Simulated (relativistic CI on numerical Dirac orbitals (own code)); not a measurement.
**Calculated levels, Rg⁵¹⁺**

Method of calculation: Dirac-Coulomb-Breit CI, orbitals from a KLI potential per configuration, model QED (radiative potential, 1s self-energy scaled to tabulated hydrogen-like ionisation energies up to Z = 110 and extrapolated), unscaled Slater integrals (own radial code, finite nucleus).

CI space (outside the closed core [Kr]): 4d10 4f14, 4d10 4f13 5s, 4d10 4f12 5s2, 4d10 4f13 5p, 4d10 4f12 5s 5p, 4d9 4f14 5s, 4d10 4f13 5d, 4d9 4f13 5s2, 4d10 4f12 5s 5d, 4d10 4f12 5p2, 4d10 4f13 5f, 4d9 4f13 5s 5p, 4d9 4f14 5p, 4d10 4f12 5p 5d, 4d10 4f13 6s, 4d8 4f14 5s2. Levels of other configurations are missing.

| No. | Configuration | Term | J | E (Ry) | % | Next component (%) | Landé g |
| --- | --- | --- | --- | --- | --- | --- | --- |
| 1 | 4d10 4f14 | 1S | 0 | 0.0000 | 100 |  |  |
| 2 | 4d10 4f13 5s | 3F° | 4 | 28.9875 | 100 |  | 1.241 |
| 3 | 4d10 4f13 5s | 1F° | 3 | 29.0816 | 54 | 46 3F° | 1.029 |
| 4 | 4d10 4f13 5s | 3F° | 2 | 31.6299 | 100 |  | 0.656 |
| 5 | 4d10 4f13 5s | 3F° | 3 | 31.7067 | 54 | 46 1F° | 1.035 |
| 6 | 4d10 4f13 5p | 3D | 3 | 37.2035 | 56 | 29 3F | 1.197 |
| 7 | 4d10 4f13 5p | 3G | 4 | 37.2740 | 42 | 33 1G | 1.073 |
| 8 | 4d10 4f13 5p | 3G | 3 | 39.8601 | 74 | 18 1F | 0.814 |
| 9 | 4d10 4f13 5p | 3F | 2 | 39.9971 | 44 | 33 1D | 0.883 |
| 10 | 4d10 4f13 5p | 1D | 2 | 56.8484 | 54 | 42 3D | 1.050 |
| 11 | 4d10 4f13 5p | 3G | 5 | 56.8515 | 100 |  | 1.192 |
| 12 | 4d10 4f13 5p | 1F | 3 | 57.0041 | 43 | 40 3D | 1.133 |
| 13 | 4d10 4f13 5p | 3F | 4 | 57.1800 | 72 | 24 1G | 1.173 |
| 14 | 4d10 4f12 5s2 | 3H | 6 | 58.8571 | 92 | 8 1I | 1.144 |
| 15 | 4d10 4f12 5s2 | 3F | 4 | 59.0102 | 60 | 36 1G | 1.134 |
| 16 | 4d10 4f13 5p | 3D | 1 | 59.3178 | 100 |  | 0.486 |
| 17 | 4d10 4f13 5p | 3G | 4 | 59.5665 | 54 | 42 1G | 1.029 |
| 18 | 4d10 4f12 5s2 | 1D | 2 | 59.6086 | 52 | 30 3P | 1.081 |
| 19 | 4d10 4f13 5p | 3F | 2 | 59.6583 | 54 | 34 3D | 0.869 |
| 20 | 4d10 4f13 5p | 3F | 3 | 59.7961 | 49 | 25 1F | 0.986 |
| 21 | 4d10 4f12 5s2 | 3P | 0 | 60.5828 | 55 | 44 1S |  |
| 22 | 4d10 4f12 5s2 | 3H | 5 | 61.4300 | 100 |  | 1.024 |
| 23 | 4d10 4f12 5s2 | 1G | 4 | 61.6304 | 38 | 36 3F | 1.031 |
| 24 | 4d10 4f12 5s2 | 3F | 3 | 61.6826 | 100 |  | 1.074 |
| 25 | 4d10 4f12 5s2 | 3P | 2 | 62.2075 | 57 | 38 3F | 1.148 |
| 26 | 4d10 4f12 5s2 | 1I | 6 | 62.3157 | 92 | 8 3H | 1.003 |
| 27 | 4d10 4f12 5s2 | 3P | 1 | 62.5633 | 100 |  | 1.492 |
| 28 | 4d10 4f12 5s2 | 3H | 4 | 64.1788 | 71 | 25 1G | 0.856 |
| 29 | 4d10 4f12 5s2 | 3F | 2 | 64.6860 | 44 | 43 1D | 0.909 |
| 30 | 4d10 4f12 5s2 | 1S | 0 | 65.9188 | 55 | 44 3P |  |

Energies count from the lowest computed level; ° marks odd parity.

The mean weight of the leading LS term, summed over parents, in these 30 levels is 69 %, and that of the leading jj configuration (from the same eigenvectors) 99 %, so jj coupling describes them better and the LS labels are nominal.

At this charge energies of transitions that change n are usually good to better than 1 %, and those within a shell (Δn = 0) to a few per cent.

LS names give the leading component of a level, which can be under half, so a name can repeat, a term be missing and a line seem to break the LS rules.

Timing: the calculation behind this took 1.6 s of wall time on one thread (processor not recorded).
